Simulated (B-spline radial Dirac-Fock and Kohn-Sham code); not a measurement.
Scattering functions of Ra⁷⁶⁺

System: Ra⁷⁶⁺, [Ne] 3s2.

Input of the calculation (task.json; shells as n, l, electrons):

```json
{"items": [{
  "Z": 88,
  "q": 76,
  "cfg": [[1, 0, 2], [2, 0, 2], [2, 1, 6], [3, 0, 2]],
  "A": 226,
  "rrms": 5.7211,
  "do": ["scatter"],
  "s": [0.0, 0.05, 0.1, 0.15, 0.2, 0.25, 0.3, 0.35, 0.4, 0.45, 0.5, 0.6, 0.7, 0.8, 0.9, 1.0, 1.1, 1.2, 1.4, 1.6, 1.8, 2.0, 2.5, 3.0, 3.5, 4.0, 5.0, 6.0],
  "pz": [0, 0.1, 0.14, 0.2, 0.27, 0.38, 0.53, 0.74, 1.0, 1.5, 2.0, 2.8, 4.0, 5.5, 7.8, 11.0, 15.0, 21.0, 30.0, 41.0, 58.0],
  "hv_scatter": [1000, 2000, 5000, 8047.8, 10000, 17479.3, 30000, 1000000]
}]}
```

Run with: `python xray_run.py task.json out`

The computed values come from a radial finite-basis atomic code: Dirac-Fock densities. f₀ is the Fourier transform of the spherical electron density, S the Waller-Hartree incoherent function, and s = sin θ/λ. The electron scattering factor follows from the Mott-Bethe formula f_e = 0.023934 Å⁻¹·(Z − f₀)/s².

| s (Å⁻¹) | f₀ | S | f_e (Å) |
| --- | --- | --- | --- |
| 0 | 12.000 | 0.000 | – |
| 0.05 | 11.999 | 0.002 | 727.608 |
| 0.1 | 11.994 | 0.010 | 181.912 |
| 0.15 | 11.987 | 0.022 | 80.858 |
| 0.2 | 11.977 | 0.039 | 45.489 |
| 0.25 | 11.963 | 0.060 | 29.118 |
| 0.3 | 11.947 | 0.086 | 20.225 |
| 0.35 | 11.928 | 0.117 | 14.863 |
| 0.4 | 11.907 | 0.152 | 11.383 |
| 0.45 | 11.882 | 0.191 | 8.997 |
| 0.5 | 11.855 | 0.234 | 7.290 |
| 0.6 | 11.792 | 0.333 | 5.067 |
| 0.7 | 11.719 | 0.446 | 3.726 |
| 0.8 | 11.637 | 0.572 | 2.856 |
| 0.9 | 11.544 | 0.709 | 2.259 |
| 1 | 11.443 | 0.855 | 1.832 |
| 1.1 | 11.333 | 1.010 | 1.516 |
| 1.2 | 11.216 | 1.170 | 1.276 |
| 1.4 | 10.960 | 1.503 | 0.941 |
| 1.6 | 10.682 | 1.841 | 0.723 |
| 1.8 | 10.387 | 2.176 | 0.573 |
| 2 | 10.079 | 2.500 | 0.466 |
| 2.5 | 9.287 | 3.244 | 0.301 |
| 3 | 8.508 | 3.894 | 0.211 |
| 3.5 | 7.780 | 4.484 | 0.157 |
| 4 | 7.117 | 5.043 | 0.121 |
| 5 | 5.972 | 6.097 | 0.079 |
| 6 | 5.010 | 7.037 | 0.055 |

f₀ starts at the number of electrons, 12, and has fallen to half at s ≈ 4.98 Å⁻¹. The sum of ⟨r²⟩ over the electrons is 0.07976 bohr². For an ion f_e diverges as s goes to zero, because of the net charge.
